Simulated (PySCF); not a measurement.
# Finite-field polarisability of S(2+) (sulfur, charge +2)

[Ne] 3s2 3p2, high-spin 3P determinant. Calculation: PySCF 2.14, in x2c-TZVPPall with one added diffuse shell each of s, p, d type (6s6p4d1f, 51 functions); the spin-free X2C one-electron Hamiltonian (Gaussian nucleus). Frozen: [Ne]. Energy changes in a uniform field (μhartree):

| axis | F (au) | HF | MP2 | CCSD | CCSD(T) |
| --- | --- | --- | --- | --- | --- |
| x | 0.0051 | -99.993 | -95.830 | -95.237 | -95.131 |
| x | 0.0102 | -399.977 | -383.336 | -380.970 | -380.549 |
| y | 0.0052 | -98.986 | -95.836 | -94.663 | -94.526 |
| y | 0.0104 | -395.985 | -383.385 | -378.692 | -378.145 |

By symmetry the remaining axis equals y.

Task: Derive α along x at CCSD(T) from the two fields.

Result: With ΔE = −αF²/2 − γF⁴/24, α = −(16 ΔE(F) − ΔE(2F))/(6F²) = 7.315 bohr³.

Task: And the mean polarisability at each level?

Result: The components xx, yy, zz at CCSD(T) are 7.315, 6.991, 6.991, the third axis being equal by symmetry to one of the two computed. Means: HF 7.444, MP2 7.182, CCSD 7.109, CCSD(T) 7.099 bohr³.
